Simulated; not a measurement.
Calculated with an electronic-structure code (gas phase, PBE0-D4/def2-TZVP geometries, no zero-point term in ΔE). CCSD(T)/CBS adds triple-zeta CCSD(T) − MP2 to the extrapolated MP2 energy (def2 sets, frozen cores). DFT in def2-TZVPP. B3LYP here is the variant with VWN-RPA as its local correlation; programs differ in this. For Ga outer-core shells are correlated without core-valence functions, which leaves a few kJ/mol of doubt a bond. Scalar relativity is left out up to krypton. Each species was taken in one conformer, which may not be the lowest. Close contacts that the SMILES don't draw, and that count in the energies: H···B 1.34 Å in `BB[SiH2]O`.

Consider the redistribution: `[F][GaH][ZnH]` + `BB[SiH2]O` → `O[SiH2][BH][ZnH]` + `[BH2][GaH][F]`.

```tsv
level	ΔE (kcal/mol)
PBE-D4	30.3
B3LYP-D4	21.7
MP2/def2-TZVPP	24.6
SCS-MP2/def2-QZVPP	21.2
```

Q: What does CCSD(T)/CBS give? (Estimate.)

A: the program gave: +23.5 kcal/mol. The listed levels differ from it by 6.8, -1.8, 1.1, -2.3 kcal/mol.

Largest T1 diagnostic among the species: 0.016.

In def2-TZVPP, CCSD(T) changes the Hartree–Fock value by +16.1 kcal/mol (the triples alone add +3.0 kcal/mol) and MP2 changes it by +19.4 kcal/mol. From PBE to PBE0 (25 % exact exchange), in def2-TZVPP and without D4, ΔE moves by −2.9 kcal/mol.

CCSD(T)/CBS has its own doubt, a few kJ/mol and more with outer-core shells, so smaller differences from it don't rank the levels.

Wall times of runs on species here (5 to 10 atoms): PBE-D4/def2-TZVPP single point (4 runs), 1.4 to 2.6 s each on 2 to 4 threads; PBE0-D4/def2-TZVP vibrational analysis (3 runs), 44 s to 1.9 min each on 2 threads. The processor was Arm Neoverse V2. The hosts were shared with other jobs. The program was a development build.
